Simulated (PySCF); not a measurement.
Two species compared at the same levels of theory.

First species: C₆H₆O₄Si.
Numbering: `[CH2:1]=[CH:2][Si:3]1([CH:4]=[CH2:5])[O:6][C:7](=[O:8])[C:9](=[O:10])[O:11]1` (hydrogens: H12, H13 on C1; H14 on C2; H15 on C4; H16, H17 on C5)

Geometry (GFN2-xTB, Å), atoms numbered from 1 in this order:
```xyz
17
C6H6O4Si angstrom
C     -1.7938    1.9709    0.0258
C     -0.5633    1.6323    0.3831
Si     0.2264   -0.0242   -0.0030
C     -0.8124   -1.5712   -0.2108
C     -2.0423   -1.7105    0.2622
O      1.2639    0.1141   -1.3088
C      2.5479   -0.0228   -0.9852
O      3.4520    0.0574   -1.7565
C      2.6757   -0.2977    0.5259
O      3.6939   -0.4814    1.1160
O      1.4676   -0.2995    1.0848
H     -2.4296    1.2983   -0.5249
H     -2.2126    2.9363    0.2609
H      0.0304    2.3529    0.9374
H     -0.3711   -2.4015   -0.7537
H     -2.6079   -2.6185    0.1274
H     -2.5317   -0.9228    0.8093
```

Second species: C₃H₆ClFO₃S.
Z-matrix (Å and degrees, GFN2-xTB geometry), rows numbered from 1:
```
C 
O   1  1.4181
C   2  1.3911  1  115.56
C   3  1.5266  2  113.34  1   -83.61
F   4  1.3528  3  110.59  2  -162.84
S   4  1.8479  3  109.70  2    81.68
O   6  1.4272  4  109.77  3   -98.45
O   6  1.4253  4  109.69  3    33.73
Cl  6  2.0194  4  103.08  3   148.10
H   1  1.0914  2  111.97  3    70.39
H   1  1.0881  2  105.45  3  -170.45
H   1  1.0940  2  110.88  3   -51.91
H   3  1.0995  2  112.12  1    39.09
H   3  1.0971  2  106.43  1   158.38
H   4  1.0917  3  114.05  2   -38.56
```

Levels: PBE0/pcSseg-1 for dipole moment, HOMO energy, LUMO energy and HOMO–LUMO gap; GFN2-xTB for rotational constant A and rotational constant C. Geometries: GFN2-xTB. Each structure is a single optimised conformer of the isolated species, non-relativistic unless stated. Electronic properties by PySCF.

Dipoles, sizes and rotational constants follow the conformer. The torsions of the flexible species, by atom-mapped SMILES:
- `[CH2:1]=[CH:2][Si:3]1([CH:4]=[CH2:5])[O:6][C:7](=[O:8])[C:9](=[O:10])[O:11]1`: C1–C2–Si3–C4 -28°, C2–Si3–C4–C5 -21°
- `[CH3:1][O:2][CH2:3][C@H:4]([F:5])[S:6](=[O:7])(=[O:8])[Cl:9]`: C1–O2–C3–C4 -84°, O2–C3–C4–F5 -163°, C3–C4–S6–O7 -98°

Which of the two has the higher rotational constant A, and by how much?

The second: 2.051 GHz against 1.637 GHz, a difference of 0.414 GHz.

Which has the higher dipole moment?

The first: 7.32 D against 2.09 D, a difference of 5.23 D.

Which has the higher rotational constant C?

The second: 0.731 GHz against 0.628 GHz, a difference of 0.103 GHz.

Which of the two has the higher HOMO–LUMO gap, and by how much?

The second: 6.37 eV against 6.30 eV, a difference of 0.07 eV.

On the first: In atomic units the dipole is 2.88 e·bohr (1 au = 2.5417 D).

On the second: The dipole equals about 7.0 × 10⁻³⁰ C·m (1 D = 3.33564 × 10⁻³⁰ C·m).

Timing: of two timed runs behind this (PBE0/pcSseg-1 NMR shielding; inputs of 15 to 17 atoms), the shorter took 30 s of wall time and the longer 1.8 min, on one thread of Arm Neoverse V2 (where recorded). Some hosts were shared with other jobs, which can slow a run.
